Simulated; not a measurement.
Reaction (redistribution): `C[SiH2][SiH2]Br` + `ClBCCl` → `C[SiH2]BCCl` + `Cl[SiH2]Br`

Program: an electronic-structure code. Geometries: PBE0-D4/def2-TZVP. ΔE: electronic, gas phase. CCSD(T)/CBS is the MP2 limit (def2-TZVPP, def2-QZVPP) plus CCSD(T) − MP2 in def2-TZVPP, frozen cores. Functionals use def2-TZVPP. B3LYP here is the variant with VWN-RPA as its local correlation; programs differ in this. For Br outer-core shells are correlated without core-valence functions, which leaves a few kJ/mol of doubt a bond. Scalar relativity is left out up to krypton. Each species was taken in one conformer, which may not be the lowest. Close contacts that the SMILES don't draw, and that count in the energies: Cl···B 2.17 Å in `C[SiH2]BCCl`.

CCSD(T)/CBS gives +0.14 eV.

**Question.** Another level gave +0.13 eV. Which?
A. B3LYP/def2-TZVPP
B. ωB97M-V/def2-TZVPP
C. PBE-D4/def2-TZVPP
D. HF/def2-TZVPP

**Answer.** B. ωB97M-V 0.13, PBE-D4 0.20, HF/def2-TZVPP 0.30, B3LYP 0.24 eV.

Largest T1 diagnostic among the species: 0.011.

In def2-TZVPP, CCSD(T) changes the Hartree–Fock value by −0.11 eV (the triples alone add −0.02 eV) and MP2 changes it by −0.17 eV.

CCSD(T)/CBS has its own doubt, a few kJ/mol and more with outer-core shells, so smaller differences from it don't rank the levels.

Wall-clock times of runs on species here (5 to 13 atoms): PBE-D4/def2-TZVPP single point (4 runs), 2 to 3.4 s each; CCSD(T)/def2-TZVPP single point (4 runs), 11 s to 3.7 min each. They ran on 2 to 4 threads of Arm Neoverse V1 (where recorded). Some hosts were shared, so the times are rough. The program was a development build.
